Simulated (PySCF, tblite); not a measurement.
Isomers of C10H12. Level: GFN2-xTB in tblite, geometry and Hessian alike; calculated harmonic values, unscaled, isolated species. Errors from tens to a few hundred cm⁻¹ against measured bands are possible. One conformer each.

Electronic energies: PBE0/pcSseg-1 single points on the GFN2-xTB geometries (PySCF, gas phase).

| SMILES | electronic energy, lowest = 0 (kcal/mol) |
| --- | --- |
| CC(C)c1ccc2c(c1)C2 | 43.9 |
| C#CC1=CCC[C@@H](C=C)C1 | 52.4 |
| C#C/C=C1/CC[C@@H]1CC=C | 76.2 |
| Cc1ccc(C2CC2)cc1 | 0.0 |
| C/C=C\C=C/C#CC1CC1 | 66.7 |

Question: How do GFN2-xTB zero-point energies change the relative energies?

Answer: 
| SMILES | ZPE (kcal/mol) | of it from modes above 1550 cm⁻¹ | electronic (kcal/mol) | with ZPE, lowest = 0 (kcal/mol) | lowest mode (cm⁻¹) | rings |
| --- | --- | --- | --- | --- | --- | --- |
| Cc1ccc(C2CC2)cc1 | 116.9 | 57.1 | 0.0 | 0.0 | 12i | 2 |
| CC(C)c1ccc2c(c1)C2 | 116.4 | 56.9 | 43.9 | 43.4 | 37 | 2 |
| C#CC1=CCC[C@@H](C=C)C1 | 115.5 | 60.1 | 52.4 | 50.9 | 51 | 1 |
| C/C=C\C=C/C#CC1CC1 | 114.2 | 60.5 | 66.7 | 64.0 | 19 | 1 |
| C#C/C=C1/CC[C@@H]1CC=C | 114.4 | 60.4 | 76.2 | 73.6 | 41 | 1 |

The zero-point energies span 2.7 kcal/mol, from `C/C=C\C=C/C#CC1CC1` to `Cc1ccc(C2CC2)cc1`. Slightly imaginary modes are left out of the zero-point energy: `Cc1ccc(C2CC2)cc1` 12.1i cm⁻¹. The order is unchanged.

Question: And how do the electronic energies of GFN2-xTB itself compare?

Answer: `Cc1ccc(C2CC2)cc1` 0.0; `CC(C)c1ccc2c(c1)C2` 40.6; `C#CC1=CCC[C@@H](C=C)C1` 49.5; `C/C=C\C=C/C#CC1CC1` 65.4; `C#C/C=C1/CC[C@@H]1CC=C` 68.0 kcal/mol, lowest = 0. Against the energies above, taken from the same isomer `Cc1ccc(C2CC2)cc1`, the largest difference is 8.2 kcal/mol.

Question: What do entropy and thermal enthalpy add at 298.15 K and 1 bar (rigid rotor, harmonic oscillator, one conformer each)?

Answer: 
| SMILES | point group | symmetry number | S (cal/(mol K)) | H − H(0) (kcal/mol) | ZPE + H − H(0) − TS (kcal/mol) |
| --- | --- | --- | --- | --- | --- |
| CC(C)c1ccc2c(c1)C2 | Cs | 1 | 96.4 | 6.74 | 94.4 |
| C#CC1=CCC[C@@H](C=C)C1 | C1 | 1 | 99.0 | 7.04 | 93.0 |
| C#C/C=C1/CC[C@@H]1CC=C | C1 | 1 | 104.4 | 7.48 | 90.7 |

Not tabulated: `Cc1ccc(C2CC2)cc1` (lowest mode only 12i cm⁻¹); `C/C=C\C=C/C#CC1CC1` (lowest mode only 19 cm⁻¹).

Wall time of the runs with 22 atoms in the input, where recorded: PBE0/pcSseg-1 NMR shielding in PySCF (5 runs), 36 s to 2.7 min each. They ran on one thread of Arm Neoverse V1 (where recorded). Some hosts were shared with other jobs.
